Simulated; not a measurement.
Series (Cl2AlX)2: r2SCAN-D4/def2-TZVP single points on relaxed structures, gas phase. Binding counts from free atoms in the multiplicity of their measured ground term, without zero-point energy. The structures are stationary points that may keep the symmetry of their start.

Estimate the order by HOMO (eV), lowest first.
A. (Cl2Al-mu-NHMe)2 (C2H8Al2Cl4N2) (singlet)
B. (Cl2Al-mu-NCS)2 (Al2C2S2N2Cl4) (singlet)
C. (Cl2Al-mu-PSiH3)2 (Al2Si4P2H12Cl4) (singlet)

B (-7.80), A (-7.73), C (-7.02).

In full:

```csv
species,atoms,state,geometry,HOMO (eV),LUMO (eV),gap (eV),binding per atom (eV),point group (within 0.1 Å)
(Cl2Al-mu-NCS)2 (Al2C2S2N2Cl4),12,singlet,PBE0-D4/def2-SVP,-7.80,-3.39,4.41,4.45,–
(Cl2Al-mu-NHMe)2 (C2H8Al2Cl4N2),18,singlet,PBE-D4/def2-SVP,-7.73,-0.69,7.04,3.89,C2v
(Cl2Al-mu-PSiH3)2 (Al2Si4P2H12Cl4),24,singlet,PBE-D4/def2-SVP,-7.02,-2.26,4.76,3.20,–
```

The gap (eV) runs from 4.41 ((Cl2Al-mu-NCS)2) to 7.04 ((Cl2Al-mu-NHMe)2).

Cost: 11 of the runs behind this (inputs of 12 to 24 atoms) took 18 s to 2.3 min of wall time each (median 30 s), on 4 threads of Arm Neoverse V2. The hosts were shared with other jobs. The program was a development build.
